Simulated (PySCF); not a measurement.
Al(Cl)3(HOMe) (CH₄AlCl₃O), SMILES CO.[Cl][Al]([Cl])[Cl] (of its parts, which are bonded in the computed structure), neutral, multiplicity 1. Atoms are numbered in the order given.

```xyz
10

Al     0.0690    -0.1242     0.2948
Cl    -0.0582     1.9198     0.8581
Cl     1.9602    -1.0589     0.5467
Cl    -1.6946    -1.2582     0.5681
C     -0.6932     0.8521    -2.4261
O      0.1756     0.0182    -1.6289
H     -0.4738     1.9128    -2.2418
H     -1.7150     0.6181    -2.1039
H     -0.5693     0.5911    -3.4851
H      1.0904    -0.0113    -1.9529
```
Charge 0, spin multiplicity 1.

The structure is a stationary point at B3LYP-D3(BJ)/def2-SVP. The structure was generated by enumeration; whether it is a known compound was not checked.

These are TDDFT-PBE0/def2-SVPD (PySCF) values and carry that method's errors.

Vertical excitations. Gas-phase values at a fixed geometry.

Computed excitation energies, oscillator strengths and character:
```tsv
state	energy (eV)	λ (nm)	f	main pairs
S1	6.85	181	0.000	HOMO→LUMO 96 %
S2	7.18	173	0.012	HOMO−1→LUMO 93 %
S3	7.26	171	0.018	HOMO−2→LUMO 91 %
S4	7.48	166	0.042	HOMO−4→LUMO 60 %, HOMO−3→LUMO 29 %
S5	7.52	165	0.041	HOMO−3→LUMO 59 %, HOMO−4→LUMO 32 %
S6	7.60	163	0.002	HOMO→LUMO+1 85 %
S7	7.71	161	0.154	HOMO−5→LUMO 94 %
S8	8.02	155	0.061	HOMO−1→LUMO+1 87 %
S9	8.16	152	0.053	HOMO−2→LUMO+1 80 %
S10	8.21	151	0.008	HOMO−3→LUMO+1 86 %
T1	6.73	184	0	HOMO→LUMO 89 %
T2	7.03	176	0	HOMO−1→LUMO 86 %
T3	7.10	175	0	HOMO−2→LUMO 84 %
T4	7.30	170	0	HOMO−3→LUMO 45 %, HOMO−4→LUMO 36 %, HOMO→LUMO+1 7 %
```
Triplets are in the Tamm–Dancoff approximation, which puts them higher than full response would, so one can lie above its singlet here.
